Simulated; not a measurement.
A set of 12 reactions (ligand exchange), with CCSD(T)/CBS values in kJ/mol:

| reaction | ΔE |
| --- | --- |
| `C[SiH2]C(=S)S` + `PS` → `C[SiH2]SP` + `S=CS` | -54.3 |
| `C[CH2][Ga]([F])[SH]` + NH₃ → `[NH2][Ga]([F])[SH]` + `CC` | -43.5 |
| `CC[N]([GeH3])[SiH2]Cl` + `CO[SiH](F)S` → `CO[SiH](F)S[SiH2]Cl` + `CC[NH][GeH3]` | 9.2 |
| `[F][Al]([Cl])[SeH]` + `N=C=O` → `O=C=[N][Al]([F])[Cl]` + H₂Se | -17.7 |
| `C=C=[CH][GeH3]` + CH₃OH → `C[O][GeH3]` + `C=C=C` | -21.1 |
| `[SH][Cd][SH]` + H–F → `[F][Cd][SH]` + H₂S | 57.6 |
| `[SiH3][GaH2]` + `CCSS` → `CCSS[SiH3]` + `[GaH3]` | -39.2 |
| `C[SiH2]C=N` + H₂Se → `N=C[SiH2][SeH]` + CH₄ | -71.8 |
| `C=C([SiH3])NBF` + `N=CO` → `O/C=N/BF` + `C=C(N)[SiH3]` | 48.7 |
| `C[CH]([SiH3])[SnH3]` + `C[O][AlH][SH]` → `C[O][AlH][S][SiH3]` + `C[CH2][SnH3]` | -58.6 |
| `CB([SiH3])CF` + `N=CF` → `F/C=N/[SiH3]` + `CBCF` | -61.0 |
| `N[Si](O)(F)Cl` + HCl → `N[Si](F)(Cl)Cl` + H₂O | 14.5 |

Gas-phase electronic energies from the program, PBE0-D4/def2-TZVP geometries. CCSD(T)/CBS adds triple-zeta CCSD(T) − MP2 to the extrapolated MP2 energy (def2 sets, frozen cores). This one scheme is used for every species. Double bonds are as drawn, so ΔE can hold a change between cis and trans. DFT in def2-TZVPP. B3LYP here is the variant with VWN-RPA as its local correlation; programs differ in this. Elements past krypton have def2 core potentials. For Cd, Ga, Ge, Se, Sn outer-core shells are correlated without core-valence functions, which leaves a few kJ/mol of doubt a bond. Scalar relativity is left out up to krypton. Each species was taken in one conformer, which may not be the lowest.

(1) Give the mean, mean absolute and largest difference (level minus CCSD(T)/CBS, kJ/mol) for: PBE-D4, ωB97X-V, ωB97M-V, B2PLYP, PBE0, B3LYP, MP2/def2-TZVPP, SCS-MP2/def2-TZVPP, CCSD/def2-TZVPP, CCSD(T)/def2-TZVPP, HF/def2-QZVPP, MP2/def2-QZVPP, MP2/CBS(def2), CCSD/CBS(def2). (Best estimate.)

The largest T1 diagnostic in the set is 0.018, for `N=C=O` (customary mark 0.02).

CCSD(T)/CBS is a level of theory with its own doubt, and the functionals carry their triple-zeta basis error, so these figures describe this set and don't rank the functionals.

Answers

(1) The program gave:
| level | mean | mean absolute | largest |
| --- | --- | --- | --- |
| PBE-D4 | 0.1 | 6.5 | 13.6 |
| ωB97X-V | -2.6 | 3.6 | -12.7 |
| ωB97M-V | -1.8 | 2.7 | -6.6 |
| B2PLYP | -3.4 | 4.7 | -8.7 |
| PBE0 | -1.1 | 5.0 | -11.8 |
| B3LYP | -3.9 | 6.9 | -14.6 |
| MP2/def2-TZVPP | -1.3 | 3.7 | 9.7 |
| SCS-MP2/def2-TZVPP | -2.5 | 4.0 | -10.7 |
| CCSD/def2-TZVPP | 0.1 | 3.6 | -8.5 |
| CCSD(T)/def2-TZVPP | 0.8 | 2.7 | 5.9 |
| HF/def2-QZVPP | -8.6 | 11.0 | -22.3 |
| MP2/def2-QZVPP | -2.0 | 3.8 | -10.3 |
| MP2/CBS(def2) | -2.1 | 4.6 | -10.7 |
| CCSD/CBS(def2) | -0.8 | 1.5 | -3.4 |

Wall-clock times of runs on species here (2 to 16 atoms): PBE-D4/def2-TZVPP single point (47 runs), 0.2 to 12 s each on 2 to 4 threads, plus one NVIDIA H100 GPU for 3 of the runs; wB97X-V/def2-TZVPP single point (47 runs), 0.4 to 22 s each on 2 to 4 threads, plus one NVIDIA H100 GPU for 3 of the runs; PBE0-D4/def2-TZVP relaxation (47 runs), 0.6 s to 2.8 min each on 2 to 4 threads, plus one NVIDIA H100 GPU for 4 of the runs; PBE0-D4/def2-TZVP vibrational analysis (38 runs), 0.8 s to 9.5 min each on 2 to 4 threads, plus one NVIDIA H100 GPU for 2 of the runs. They ran on various AMD EPYC, Arm Neoverse and Intel Xeon processors (where recorded). Some hosts and some GPUs were shared, and the program was a development build.
